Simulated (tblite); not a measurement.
C3H11ClSi3.
Numbering: `[SiH3:1][C@@H:2]1[CH2:3][CH2:4][Si@H:5]1[SiH2:6][Cl:7]` (hydrogens: H8, H9, H10 on Si1; H11 on C2; H12, H13 on C3; H14, H15 on C4; H16 on Si5; H17, H18 on Si6)

Computed with GFN2-xTB (tblite), gas phase: L-BFGS steps from a force-field or distance-geometry start until the largest atomic force falls under 0.01 eV/Å.

Step 53: E = -592.5443 eV
```
atom  x, y, z in Å  |  force x, y, z in eV/Å
Si1    -1.4020    2.0311   -0.7502   -0.014  -0.020   0.001
C2     -0.4297    0.4089   -0.6629   -0.080  -0.027  -0.070
C3     -1.3140   -0.8611   -0.6360   -0.004   0.024  -0.020
C4     -0.6137   -1.6748    0.4666    0.014   0.043  -0.026
Si5     0.4830   -0.1636    0.9288    0.041  -0.084  -0.018
Si6     2.7917   -0.3098    0.9076   -0.027  -0.005  -0.026
Cl7     3.5057   -0.4698   -0.9826   -0.012  -0.023  -0.001
H8     -2.1532    2.1817    0.4975   -0.022   0.044   0.016
H9     -0.4858    3.1540   -0.9447    0.021   0.024   0.021
H10    -2.3474    1.9696   -1.8690   -0.005   0.014  -0.011
H11     0.2452    0.3714   -1.5220    0.024  -0.024   0.010
H12    -1.3481   -1.3715   -1.5984    0.002  -0.018   0.003
H13    -2.3404   -0.6247   -0.3526    0.019  -0.002   0.012
H14    -0.0795   -2.5311    0.0571    0.027   0.026   0.039
H15    -1.2984   -2.0505    1.2233    0.025  -0.010   0.011
H16    -0.0036    0.5031    2.1497   -0.008   0.008   0.024
H17     3.3508   -1.4507    1.6380   -0.012   0.017  -0.011
H18     3.4305    0.8939    1.4381    0.011   0.011   0.046
```

Step 54: E = -592.5451 eV
```
atom  x, y, z in Å  |  force x, y, z in eV/Å
Si1    -1.4032    2.0292   -0.7508   -0.020   0.011  -0.003
C2     -0.4313    0.4070   -0.6662   -0.042   0.010  -0.041
C3     -1.3141   -0.8622   -0.6344   -0.013   0.032  -0.029
C4     -0.6091   -1.6739    0.4663    0.000   0.033  -0.030
Si5     0.4848   -0.1618    0.9277    0.023  -0.041  -0.027
Si6     2.7932   -0.3103    0.9101   -0.032  -0.002  -0.007
Cl7     3.5009   -0.4737   -0.9811   -0.001  -0.021  -0.011
H8     -2.1588    2.1786    0.4952   -0.013   0.039   0.005
H9     -0.4873    3.1550   -0.9409    0.010   0.003   0.026
H10    -2.3469    1.9745   -1.8723    0.002   0.009  -0.003
H11     0.2421    0.3715   -1.5266    0.025  -0.036   0.013
H12    -1.3543   -1.3715   -1.5970    0.007  -0.032   0.005
H13    -2.3384   -0.6239   -0.3465    0.005  -0.007   0.019
H14    -0.0709   -2.5256    0.0527    0.018   0.011   0.052
H15    -1.2916   -2.0518    1.2241    0.037  -0.024   0.000
H16    -0.0066    0.5100    2.1454    0.002  -0.005   0.009
H17     3.3457   -1.4556    1.6395   -0.011   0.025  -0.014
H18     3.4369    0.8908    1.4432    0.004  -0.005   0.036
```

Step 55: E = -592.5457 eV
```
atom  x, y, z in Å  |  force x, y, z in eV/Å
Si1    -1.4047    2.0284   -0.7514   -0.019   0.032  -0.004
C2     -0.4328    0.4062   -0.6691    0.000   0.032  -0.008
C3     -1.3144   -0.8621   -0.6336   -0.018   0.018  -0.026
C4     -0.6059   -1.6725    0.4654   -0.011   0.012  -0.023
Si5     0.4865   -0.1611    0.9263   -0.004   0.011  -0.026
Si6     2.7937   -0.3109    0.9113   -0.022   0.007   0.005
Cl7     3.4986   -0.4770   -0.9800    0.006  -0.018  -0.016
H8     -2.1635    2.1769    0.4936   -0.005   0.034  -0.004
H9     -0.4890    3.1562   -0.9379    0.001  -0.013   0.028
H10    -2.3463    1.9768   -1.8751    0.003   0.008   0.000
H11     0.2407    0.3708   -1.5295    0.020  -0.038   0.011
H12    -1.3587   -1.3718   -1.5956    0.005  -0.037   0.003
H13    -2.3366   -0.6227   -0.3410   -0.011  -0.009   0.018
H14    -0.0647   -2.5213    0.0502    0.014  -0.001   0.049
H15    -1.2860   -2.0530    1.2245    0.041  -0.027  -0.008
H16    -0.0080    0.5143    2.1428    0.012  -0.018  -0.010
H17     3.3415   -1.4590    1.6401   -0.007   0.027  -0.013
H18     3.4407    0.8882    1.4473   -0.004  -0.020   0.025
```

Q: Estimate the geometry and energy of step 56. (The exact step hangs on the optimiser's Hessian estimate; all steps are aligned on step 55, rigid shifts and turns removed.)

A: E = -592.5462 eV, largest force 0.069 eV/Å
```
atom  x, y, z in Å  |  force x, y, z in eV/Å
Si1    -1.4068    2.0283   -0.7521   -0.013   0.041  -0.004
C2     -0.4342    0.4065   -0.6718    0.031   0.039   0.018
C3     -1.3150   -0.8612   -0.6331   -0.018  -0.003  -0.015
C4     -0.6030   -1.6707    0.4640   -0.014  -0.008  -0.010
Si5     0.4880   -0.1602    0.9244   -0.031   0.057  -0.022
Si6     2.7939   -0.3118    0.9124   -0.007   0.016   0.007
Cl7     3.4977   -0.4806   -0.9790    0.009  -0.015  -0.015
H8     -2.1688    2.1758    0.4915    0.001   0.030  -0.012
H9     -0.4912    3.1575   -0.9346   -0.004  -0.019   0.029
H10    -2.3456    1.9782   -1.8782    0.001   0.008   0.000
H11     0.2398    0.3694   -1.5318    0.013  -0.032   0.008
H12    -1.3631   -1.3724   -1.5941    0.000  -0.033   0.001
H13    -2.3351   -0.6213   -0.3349   -0.023  -0.010   0.010
H14    -0.0588   -2.5171    0.0486    0.012  -0.011   0.037
H15    -1.2797   -2.0546    1.2245    0.036  -0.024  -0.014
H16    -0.0083    0.5175    2.1404    0.020  -0.028  -0.026
H17     3.3375   -1.4620    1.6405   -0.004   0.022  -0.010
H18     3.4441    0.8850    1.4517   -0.011  -0.031   0.016
```

The energy changes by -0.0006 eV. The first-order estimate −F·Δx gives -0.0007 eV and the mean of the old and new forces, exact on a quadratic surface, -0.0006 eV. The step makes an angle of 74° with the force vector and moves no atom by more than 0.007 Å.

The cost below is that of the whole relaxation. The run took 1.9 s on an Arm Neoverse N1 with one thread, no GPU, shared host.
